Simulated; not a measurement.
U80+, configuration [Ne] 3s2. Calculated with a radial shooting solver on a logarithmic mesh with Libxc functionals: Dirac Kohn-Sham, exchange-only B88, spin-unpolarised, spherical densities, finite nucleus; Fermi nuclear charge, rms radius 5.8571 fm.

Normalised radial functions P(r) = r R(r) (large component), r in bohr:

```
   r/bohr * 2p1/2 (the largest magnitude, 4.33, reaches the edge; | marks zero)
0.0007532 | *
0.0008358 | *
0.0009274 | *
 0.001037 |  *
 0.001151 |  *
 0.001277 |  *
 0.001429 |  *
 0.001585 |   *
 0.001759 |   *
 0.001952 |    *
 0.002183 |    *
 0.002422 |     *
 0.002688 |     *
 0.003006 |      *
 0.003336 |       *
 0.003701 |        *
 0.004107 |         *
 0.004593 |          *
 0.005097 |            *
 0.005656 |             *
 0.006326 |               *
 0.007019 |                 *
 0.007788 |                   *
 0.008642 |                     *
 0.009666 |                        *
  0.01073 |                          *
   0.0119 |                             *
  0.01331 |                                *
  0.01477 |                                   *
  0.01639 |                                      *
  0.01819 |                                          *
  0.02034 |                                             *
  0.02257 |                                                *
  0.02504 |                                                  *
  0.02801 |                                                    *
  0.03108 |                                                     *
  0.03449 |                                                      *
  0.03827 |                                                      *
   0.0428 |                                                    *
   0.0475 |                                                  *
   0.0527 |                                              *
  0.05895 |                                          *
  0.06541 |                                     *
  0.07258 |                               *
  0.08053 |                          *
  0.09007 |                    *
  0.09995 |               *
   0.1109 |          *
    0.124 |       *
   0.1376 |    *
   0.1527 |  *
   0.1695 | *
   0.1895 |*
   0.2103 *
   0.2334 *
    0.261 *
   0.2896 *
   0.3214 *
   0.3566 *
   0.3989 *
   0.4426 *
```

2p1/2: eigenvalue -28589 eV, 0 radial nodes, <r> = 0.0451 bohr, 90 % of the charge inside 0.0762 bohr.

Run time: the run behind this needed 0.05 s on one thread of Intel Xeon Platinum 8259CL. The host was shared with other jobs.
